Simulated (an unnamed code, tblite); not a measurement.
Removing and adding an electron: WS2(NMe2)2 (C₄H₁₂N₂S₂W). Charge 0, multiplicity 1. Geometry: PBE-D4/def2-SVP. The unnamed code, gas phase; energy differences of separate SCF runs; the oxidised species was run as a doublet alone; the reduced species was run as a doublet alone.

```
atom   x (Å)   y (Å)   z (Å)
  W1   1.024   0.460   0.731
  S2   0.919   0.741   2.878
  S3   2.950   1.004  -0.098
  N4  -0.357   1.554  -0.122
  C5  -0.230   2.299  -1.367
  C6  -1.701   1.607   0.442
  H7  -0.908   1.889  -2.153
  H8   0.809   2.259  -1.741
  H9  -0.508   3.368  -1.210
 H10  -1.754   1.043   1.393
 H11  -1.995   2.661   0.655
 H12  -2.450   1.178  -0.263
 N13   0.659  -1.421   0.331
 C14   0.978  -1.976  -0.979
 C15  -0.023  -2.370   1.202
 H16   1.634  -2.872  -0.875
 H17   1.512  -1.235  -1.604
 H18   0.053  -2.290  -1.519
 H19  -0.210  -1.924   2.195
 H20  -0.999  -2.688   0.765
 H21   0.598  -3.287   1.338
```

In the def2 sets W takes a core potential; there is no spin–orbit coupling. The xTB rows come from tblite.

Problem. Estimate orbital energies and vertical ionisation energies and electron affinities at: GFN1-xTB; GFN2-xTB; PBE-D4/def2-TZVP; PBE0-D4/def2-TZVP; BHLYP-D4/def2-TZVP.

Solution. 
```tsv
level	−HOMO (eV)	vertical IE (eV)	−LUMO (eV)	vertical EA (eV)	HOMO–LUMO gap (eV)	IE − EA (eV)	remarks
GFN1-xTB	10.16	12.65	7.65	5.03	2.51	7.62	–
GFN2-xTB	9.81	12.22	8.01	5.68	1.81	6.54	–
PBE-D4/def2-TZVP	5.37	7.65	3.09	0.74	2.28	6.91	HOMO above zero (-1 doublet)
PBE0-D4/def2-TZVP	6.49	7.91	2.43	1.03	4.06	6.88	HOMO above zero (-1 doublet)
BHLYP-D4/def2-TZVP	7.51	7.97	1.58	1.21	5.92	6.76	spin-contaminated (⟨S²⟩ 0.92) (+1 doublet)
```

Relaxing the oxidised species (PBE-D4/def2-SVP) changes its energy by -0.07 eV at PBE-D4/def2-TZVP, so the adiabatic ionisation energy to this nearest minimum is 7.58 eV. At PBE0-D4/def2-TZVP it is 7.81 eV.  Relaxing the reduced species (PBE-D4/def2-SVP) changes its energy by -0.29 eV at PBE-D4/def2-TZVP, so the adiabatic electron affinity to this nearest minimum is 1.03 eV. At PBE0-D4/def2-TZVP it is 1.25 eV. The highest occupied level of the relaxed charge -1 doublet lies above zero (up to 0.73 eV). By energy differences its removal costs 1.03 eV (each at its own geometry, to the charge 0 singlet, at PBE-D4/def2-TZVP); self-interaction error and the lack of diffuse functions both raise the level.     A HOMO above zero means that the electron is unbound at that level or that self-interaction error raises the level; the energy of removing that electron tells which. Raw xTB energy differences between charge states are shifted by several eV; the methods need an empirical correction for them. Sets without diffuse functions give affinities that are too small.

Wall times with 21 atoms in the input: PBE-D4/def2-TZVP single point in the unnamed code (5 runs), 4.6 to 7.5 s each on one NVIDIA H100 GPU, with 2 threads; BHLYP-D4/def2-TZVP single point in the unnamed code (3 runs), 8 to 13 s each on one NVIDIA H100 GPU, with 2 threads; PBE0-D4/def2-TZVP single point in the unnamed code (3 runs), 4.3 to 13 s each on one NVIDIA H100 GPU, with 2 threads. They ran on 2 threads of AMD EPYC 7R13, plus one NVIDIA H100 GPU. The times give a sense of scale, and aren't a controlled comparison. The hosts and some GPUs were shared, and the unnamed code was a development build.
